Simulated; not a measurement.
Results of a calculation; reference values are marked as such.
Q: Cf, configuration [Rn] 5f10 7s2. Level of theory: scalar-relativistic Kohn-Sham, PBE, spin-polarised, spherical densities, finite nucleus; open shells are filled with parallel spins first (spin-orbit coupling, left out, can overturn this in heavy ions); Fermi nuclear charge, rms radius 5.84 fm (estimated from 0.836 A^(1/3) + 0.57 fm); hard spherical wall at 2.5 bohr (a radial shooting solver on a logarithmic mesh with Libxc functionals). Some entries of the table are withheld. Estimate them.

orbital  occ.  eigenvalue (hartree)  r(max) (bohr)
1s down     1             -4977.335       0.007212
1s up       1             -4977.335       0.007212
2s up       1             -952.6451        0.04370
2s down     1             -952.6446        0.04370
2p up       3             -772.5833        0.03806
2p down     3             -772.5828        0.03806
3s up       1             -244.1358         0.1242
3s down     1             -244.1177         0.1242
3p up       3             -194.8702         0.1286
3p down     3             -194.8510         0.1286
3d up       5             -156.1346         0.1055
3d down     5             -156.1195         0.1055
4s up       1             -63.26144         0.2758
4s down     1             -63.24994         0.2758
4p up       3             -47.20987         0.2978
4p down     3             -47.20048         0.2978
4d up       5             -32.46603         0.3004
4d down     5             -32.45553         0.3004
4f up       7             -17.36464         0.2578
4f down     7             -17.34751         0.2578
5s up       1             -13.27008         0.5644
5s down     1             -13.21486         0.5639
5p up       3              -8.19311         0.6311
5p down     3              -8.12164         0.6303
5d up       5              -3.25778         0.7077
5d down     5              -3.17348         0.7064
6s up       1              -0.89065          1.209
6s down     1              -0.81419          1.212
6p up       3               0.37162          1.432
6p down     3               0.43378          1.438
5f up       7               1.14630         0.8954
5f down     3               1.23093         0.8949
6d up       0                   (1)          1.659
6d down     0                   (2)          1.664
7s up       1               3.16391          1.919
7s down     1               3.21263          1.921
6f up       0               3.87127          1.856
6f down     0               3.91848          1.859
7p up       0               4.55997          1.991
7p down     0               4.61194          1.993

A: 
(1) 6d up eigenvalue (hartree): 1.84712
(2) 6d down eigenvalue (hartree): 1.89603

Timing: the calculation behind this took 0.4 s of wall time on one thread (processor not recorded).
